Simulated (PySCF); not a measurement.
In(H)2(OH)(HOMe) (CH7InO2), SMILES CO.[OH][InH2] (of its parts, which are bonded in the computed structure), neutral, multiplicity 1.

Coordinates come from a B3LYP-D3(BJ)/def2-SVP optimisation. The structure was generated by enumeration; whether it is a known compound was not checked. The def2 effective core potentials stand for the cores of In; spin–orbit coupling is left out.

Two levels are set side by side: TDA-PBE/def2-SVPD (PySCF) and TDA-PBE0/def2-SVPD (PySCF). Vertical, same geometry. The lowest singlet is HOMO→LUMO 92 % with PBE and HOMO→LUMO 70 %, HOMO−1→LUMO 20 % with the other functional; states are paired by order. Differences are taken from unrounded values.

| quantity | TDA-PBE0 |
|---|---|
| lowest singlet excitation (eV) | 5.94 |
| lowest triplet excitation (TDA) (eV) | 5.62 |

Problem. What does TDA-PBE give, and how far is it from TDA-PBE0? (The exact figures need the calculation; the answer reports its results.)

Solution. 
| quantity | TDA-PBE | TDA-PBE minus TDA-PBE0 |
|---|---|---|
| lowest singlet excitation (eV) | 4.95 | -0.99 |
| lowest triplet excitation (TDA) (eV) | 4.66 | -0.95 |

A lower first singlet is the usual sign of a functional without exact exchange. Differences between two approximate levels are no errors against the true value.

Rough cost on one machine, each run with all the roots and properties that it gave: TDA-PBE0 against TDA-PBE about 2 times.
